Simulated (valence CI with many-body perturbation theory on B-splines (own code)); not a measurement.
Hyperfine factors and g values of Lr22+

Level of theory: configuration interaction combined with many-body perturbation theory (CI+MBPT): three valence electrons over a frozen Dirac-Fock core [Xe] 4f14 5d10, a basis of 7 s, 7 p, 7 d, 7 f, 4 g, 2 h functions for each j, with the one-electron correlation potential Σ1, the two-electron term Σ2, the three-electron term Σ3, Breit, model QED; selected CI, second order for the rest, scaled by the run's own slope (own B-spline code, finite nucleus).

No measured spectrum was set against this ion. As an estimate, terms of the open shell hold to a few per cent of their energy, and close levels can change places; configurations with another count of f electrons can be misplaced by thousands of cm⁻¹. Excitations out of the core, of the other parity, are not computed and may begin above about 127 eV (a cautious bound); beyond it only levels of the ground parity were kept, without lifetimes.

A/g_I is the dipole constant over the nuclear g factor μ/I (μ in nuclear magnetons, uniformly magnetised nucleus), B/Q the quadrupole constant per barn. Both hold the static response of the core; the bare values leave it out. Large factors of s and p1/2 electrons are usually good to 5 to 10 %; those of open d and f shells near neutrality can be off by tens of per cent, and small factors of p3/2, d and f electrons come from cancelling terms and can be off by a factor of two or in sign, in half-filled shells by more. B is blank for J = 1/2, where it vanishes, and for nearly pure S terms. Energies count from the lowest level.

Levels are named by their leading jj configuration (3d3/2^4 stands for four electrons in 3d with j = 3/2), which in mixed levels can hold well under half, so a name can repeat and another be missing. Letters in brackets count levels of one name in rising energy.

```
                      Level  E (cm⁻¹)      g  A/g_I (MHz)  A/g_I bare  B/Q (MHz/b)  B/Q bare
         (5f5/2 6s^2) J=5/2       0.0  0.855         2600        2900         4970      3850
         (5f7/2 6s^2) J=7/2     35253  1.141         1750        2190         5840      4170
         (5f5/2^2 6s) J=7/2     82787  0.696       -97300      -92000         3930      3000
         (5f5/2^2 6s) J=9/2     90355  0.984        89600       85100         3960      3000
         (5f5/2^2 6s) J=3/2     95163  0.483      -177000     -168000        -1490     -1100
         (5f5/2^2 6s) J=5/2    101040  1.049       158000      150000        -2110     -1580
(5f5/2 5f7/2 6s) J=11/2 [a]    117790  1.126        74600       71200         5050      3580
 (5f5/2 5f7/2 6s) J=9/2 [a]    121420  1.082        11200       11300         2660      1800
 (5f5/2 5f7/2 6s) J=7/2 [a]    122510  1.183        63900       61200         -613      -608
 (5f5/2 5f7/2 6s) J=9/2 [b]    129950  1.048        25500       24600         2760      2010
         (5f5/2^2 6s) J=1/2    131520  2.415       808000      768000                       
 (5f5/2 5f7/2 6s) J=5/2 [a]    131690  1.023       -64200      -60100        -1060      -900
 (5f5/2 5f7/2 6s) J=7/2 [b]    133600  0.977       -38400      -35900          143      89.0
    (5f5/2 5f7/2 6s) J=13/2    137090  1.191        71200       68300         7330      5120
 (5f5/2 5f7/2 6s) J=3/2 [a]    145620  1.379        22000       21900         1960      1330
 (5f5/2 5f7/2 6s) J=5/2 [b]    145840  1.270       146000      139000        -2620     -2000
(5f5/2 5f7/2 6s) J=11/2 [b]    148240  0.997       -61100      -57000         8670      6240
 (5f5/2 5f7/2 6s) J=3/2 [b]    154510  1.231        87500       83400        -1630     -1180
         (5f7/2^2 6s) J=9/2    161010  1.202       102000       96800        -94.6     -20.1
     (5f5/2 5f7/2 6s) J=1/2    164580  0.973      -199000     -189000                       
        (5f7/2^2 6s) J=13/2    165470  1.113        71700       68200         9720      7090
         (5f7/2^2 6s) J=7/2    171150  1.073       -92900      -87000         -912      -691
        (5f7/2^2 6s) J=11/2    172080  1.018       -65500      -61400         7830      5640
         (5f7/2^2 6s) J=5/2    181270  1.337       182000      173000        -3620     -2530
            (5f5/2^3) J=9/2    189470  0.792         3970        3360          762       623
         (5f7/2^2 6s) J=3/2    191090  1.166      -169000     -158000        -2950     -2120
         (6s^2 6p1/2) J=1/2    195290  0.664       336000      319000                       
            (5f5/2^3) J=3/2    210010  0.762         3900        3110         -414      -355
 (5f5/2^2 5f7/2) J=11/2 [a]    218020  0.976         2320        2560         1580      1080
            (5f5/2^3) J=5/2    223260  0.778         4120        3340          800       609
         (5f7/2^2 6s) J=1/2    225270  1.944       904000      856000                       
  (5f5/2^2 5f7/2) J=9/2 [a]    230740  1.007         2100        2640        -1520     -1160
     (5f5/2^2 5f7/2) J=13/2    234900  1.045         1730        2420         3780      2570
  (5f5/2^2 5f7/2) J=3/2 [a]    237030  1.365        -1160        1060        -1210      -997
  (5f5/2^2 5f7/2) J=5/2 [a]    237150  0.961         2420        2470        -3060     -2270
  (5f5/2^2 5f7/2) J=7/2 [a]    239030  1.011         2080        2590        -3300     -2440
     (5f5/2^2 5f7/2) J=15/2    246270  1.077         1430        2370         6560      4460
  (5f5/2^2 5f7/2) J=7/2 [b]    246810  1.065         1520        2070         1860      1250
      (5f5/2^2 5f7/2) J=1/2    254830  0.288         8710        7030                       
  (5f5/2^2 5f7/2) J=3/2 [b]    254920  1.067         1570        2480          790       681
```

Cost: the run behind this took 2 min on one thread of Intel Xeon at 2.3 GHz. The host was shared with other jobs.
